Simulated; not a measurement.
Ideal-gas functions of H5InOSeSi (`[SiH3][O][InH][SeH]`) at 600 K and 1 bar, from a frequency run at PBE0-D4/def2-TZVP.

Molar mass 242.9 g/mol, point group Cs (symmetry number 1), electronic degeneracy 1, moments of inertia 223.275, 505.742, 723.117 u Å². Harmonic wavenumbers (cm⁻¹, unscaled): 47, 67, 73, 139, 247, 250, 396, 426, 454, 605, 722, 739, 951, 956, 991, 1008, 1894, 2154, 2205, 2210, 2427.

Use S(trans) = R[1.5 ln M + 2.5 ln T − 1.1517]; rotational temperatures θ = 24.2544 K / I; S(rot) = R[ln(√π/σ · √(T³/θAθBθC)) + 1.5]; for each mode x = 1.438777 ν̃/T, S = R[x/(eˣ − 1) − ln(1 − e⁻ˣ)] and H = RT x/(eˣ − 1); 1 cm⁻¹ = 0.0119627 kJ/mol; R = 8.31446 J/(mol·K).

Problem. By hand: the entropy, in J/(mol·K).

Solution. Translation 191.9. Rotation: θ = 0.1086, 0.048, 0.0335 K, giving 133.0. Vibration, mode by mode: 26.47, 23.53, 22.81, 17.49, 12.79, 12.69, 9.05, 8.49, 8.01, 5.91, 4.72, 4.57, 3.06, 3.03, 2.83, 2.74, 0.50, 0.29, 0.27, 0.26, 0.17, in all 169.7. Electronic 0.0. Sum 494.6 J/(mol·K).

Problem. By hand: H − E and G − E in kJ/mol, counted from the electronic energy.

Solution. Zero-point energy ½ × 18961 × 0.0119627 = 113.4; thermal vibration 45.6; translation, rotation and pV give 4 RT = 20.0. H − E = 179.0 kJ/mol, and G − E = 179.0 − 600 × 494.6/1000 = -117.8 kJ/mol.

Vibration gives 34 % of the entropy, 90.3 J/(mol·K) of it from the modes under 150 cm⁻¹: soft modes count most, and the harmonic formula is weakest for them. The sum counts one conformer and one mirror image; others add a mixing term.

Wall times of runs on this molecule (9 atoms): PBE0-D4/def2-TZVP relaxation, 66 s; PBE0-D4/def2-TZVP vibrational analysis, 2.5 min. They ran on 4 threads of Intel Xeon Platinum 8488C. The hosts were shared, so the times are rough. The program was a development build.
